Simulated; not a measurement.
Exchange energies: the exact (Fock) value of the Kohn-Sham orbitals and density-functional approximations, as 100 (|E| - |E exact|)/|E exact|, negative where the magnitude is too small. Species: P3+ [Ne] 3s2; Ar3+ [Ne] 3s2 3p3; Mc [Rn] 5f14 6d10 7s2 7p3; Ra [Rn] 7s2. All-electron calculation, non-relativistic Kohn-Sham, PBE, spin-polarised, spherical densities, point nucleus. Program: a radial shooting solver on a logarithmic mesh with Libxc functionals. Every spin shell is full or empty, so the densities are truly spherical. Functionals are evaluated on that one density, not self-consistently.

functional            P3+      Ar3+        Mc        Ra
exact (hartree)  -21.6239  -29.0198  -620.459  -401.304
LDA                 -8.25     -7.80     -3.26     -3.69
PBE                 -0.49     -0.56     -0.36     -0.38
PW91                -0.07     -0.14     0.00     0.00
PW86                +0.64     +0.44     -0.54     -0.46
OPTX                +0.03     +0.10     +2.26     +1.95
B86b                +0.16     +0.05     -0.07     -0.05
G96                 +0.12     +0.09     +0.44     +0.43
EV93                +1.53     +1.10     -0.63     -0.58
TPSS                +0.29     +0.17     -0.54     -0.49
SCAN                +0.25     +0.26     -0.08     0.00
r2SCAN              +0.01     -0.01     -0.29     -0.24
MS2                 +0.18     +0.05     -0.72     -0.71
Tao-Mo              -0.04     -0.20     -0.85     -0.87
TASK                -3.07     -2.98     -1.61     -1.80
MVS                 -0.28     -0.24     -0.01     +0.02

Run times: 4 timed runs behind this took 0.11 to 0.35 s of wall time each, on one thread (processor not recorded).
